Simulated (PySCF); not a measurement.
Work out the structure from these simulated measurements.

Formula: C7H7OPS.

| Quantity | Value |
| --- | --- |
| Rotational structure | rotational constants A, B, C: 2.911, 0.506, 0.432 GHz [PBE0-D3(BJ)/def2-SVP] |
| UV, first state | lowest singlet excitation: 3.70 eV (335 nm, f = 0.001) [TDDFT CAM-B3LYP/def2-SVPD] |
| 13C NMR | chemical shifts (computed TMS as zero) by class: 193.9 (1 C), 164.1 (1 C), 162.1 (1 C), 159.4 (1 C), 146.7 (1 C), 125.3 (1 C), 17.3 (1 C) ppm [GIAO PBE0/pcSseg-1] |
| Dipole | 5.87 D [CAM-B3LYP/def2-SVPD] |
| Triplet | lowest triplet excitation (Tamm–Dancoff): 2.86 eV [TDA CAM-B3LYP/def2-SVPD] |
| Polarisability | 138.8 au [CAM-B3LYP/def2-SVPD] |
| Valence photoelectron | vertical ionisation energy: 8.47 eV [ΔSCF CAM-B3LYP/def2-SVPD] |

The electronic properties come from PySCF, for the isolated species, density fitting. Levels stand in brackets. NMR shifts are as computed; neighbouring signals can stand in another order in a measured spectrum. The structure is a single PBE0-D3(BJ)/def2-SVP conformer in the gas phase; no vibrational or solvent corrections. NMR values are class means; diastereotopic atoms form classes of their own.

Task: What is the compound? Reason from the data.

Result: Numbering: `[CH3:1][S:2][c:3]1[cH:4][cH:5][c:6]([CH:7]=[O:8])[p:9][cH:10]1`. 7 carbons fall into 7 classes; from least to most shielded: aldehyde carbon [C7] (193.9 ppm), substituted aromatic carbon [C6] (164.1 ppm), aromatic CH carbon [C10] (162.1 ppm), substituted aromatic carbon [C3] (159.4 ppm), aromatic CH carbon [C5] (146.7 ppm), aromatic CH carbon [C4] (125.3 ppm), S-methyl carbon [C1] (17.3 ppm). S1 is mainly HOMO−2→LUMO (weight 0.80); the largest Löwdin shares of the orbital it empties are 0.50 on the aldehyde oxygen, 0.13 on the phosphorus bonded to 2 C, 0.13 on the aldehyde carbon and 0.10 on a substituted aromatic carbon, of the orbital it fills 0.25 on the phosphorus bonded to 2 C, 0.14 on a substituted aromatic carbon, 0.12 on the aldehyde carbon and 0.11 on the aldehyde oxygen. The first electron is taken from the HOMO, whose largest Löwdin shares are 0.41 on the sulfide sulfur, 0.12 on a substituted aromatic carbon, 0.11 on a substituted aromatic carbon and 0.09 on an aromatic CH carbon. By its constants the optimised geometry is an asymmetric top. Structure: `CSC1=CP=C(C=O)C=C1`. Computed isomers that give other values at the same levels: `CSc1cccpc1C=O` (13C chemical shifts (computed TMS as zero) by class: 190.2 (1 C), 163.4 (1 C), 159.9 (1 C), 159.9 (1 C), 141.5 (1 C), 127.3 (1 C), 16.7 (1 C) ppm). The assignments are read from this structure; whether some other isomer fits the data as well wasn't checked.

Shape of the structure used: `[CH3:1][S:2][c:3]1[cH:4][cH:5][c:6]([CH:7]=[O:8])[p:9][cH:10]1`: C1–S2–C3–C4 -1°, C5–C6–C7–O8 179°.

Wall time of the runs with 17 atoms in the input: PBE0/pcSseg-1 NMR shielding (2 runs), 49 s each; PBE0-D3(BJ)/def2-SVP geometry optimisation, 3.1 min; TDDFT CAM-B3LYP/def2-SVPD, 9.1 min. They ran on one thread of Arm Neoverse V1 or Arm Neoverse V2. This isn't a like-for-like benchmark. The hosts were shared, so the times are rough.
